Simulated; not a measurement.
All-electron atom: Bk LXIII in [Ar] 3d10 4s2 4p5.

Method: scalar-relativistic Kohn-Sham, PBEsol, spin-polarised, spherical densities, finite nucleus; open shells are filled with parallel spins first (spin-orbit coupling, left out, can overturn this in heavy ions); Fermi nuclear charge, rms radius 5.82 fm (estimated from 0.836 A^(1/3) + 0.57 fm); computed with a radial shooting solver on a logarithmic mesh with Libxc functionals.

Energy parts (Ry):
| part | energy |
|---|---|
| total | -57616.8734 |
| kinetic | 70518.4125 |
| electron-nucleus | -136981.9805 |
| Hartree | 9566.7243 |
| exchange-correlation | -720.0298 |

Orbitals (lengths in bohr, moments of r in powers of bohr; r(90%) holds 90 % of the orbital's charge):
orbital  occ.  eigenvalue (Ry)       <r^4>      <r>      <r^2>  r(90%)
1s up       1        -9979.703   1.472e-07  0.01260  0.0002248  0.0235
1s down     1        -9979.582   1.472e-07  0.01260  0.0002248  0.0235
2s up       1        -2126.924  0.00001949  0.05279   0.003325  0.0827
2s down     1        -2126.854  0.00001949  0.05279   0.003325  0.0827
2p up       3        -1784.493  0.00001869  0.04991   0.003058  0.0818
2p down     3        -1784.393  0.00001869  0.04992   0.003058  0.0818
3s up       1        -738.5370   0.0006446   0.1346    0.02075   0.197
3s down     1        -738.4393   0.0006443   0.1346    0.02075   0.197
3p up       3        -643.5323   0.0007790   0.1392    0.02246   0.208
3p down     3        -643.4229   0.0007784   0.1392    0.02245   0.208
3d up       5        -570.6214   0.0005836   0.1263    0.01853   0.194
3d down     5        -570.5193   0.0005830   0.1263    0.01852   0.194
4s up       1        -355.7938    0.009033   0.2678    0.08073   0.379
4s down     1        -355.3731    0.009034   0.2677    0.08072   0.379
4p up       3        -320.5111     0.01131   0.2816    0.08984   0.401
4p down     2        -320.0873     0.01132   0.2816    0.08987   0.402
4d up       0        -291.4586     0.01136   0.2782    0.08854   0.404
4d down     0        -291.0578     0.01137   0.2782    0.08855   0.404
5s up       0        -208.3742     0.06921   0.4509     0.2276   0.625
5s down     0        -208.1875     0.06935   0.4512     0.2278   0.626

The highest occupied level is 4p down at -4355.0 eV. The spin density at the nucleus is -80.77 e/bohr^3 (1s -77.26, 2s 22.99, 3s 12.98, 4s -39.48). The electron density at the nucleus is 1.054e+07 e/bohr^3 (large components only). Summed over all electrons, <r^2> = 0.9977 bohr^2, which gives a Langevin (diamagnetic) susceptibility term of -0.79 x 10^-6 cm^3/mol.

The run behind this took 0.19 s of wall time on one thread (processor not recorded).
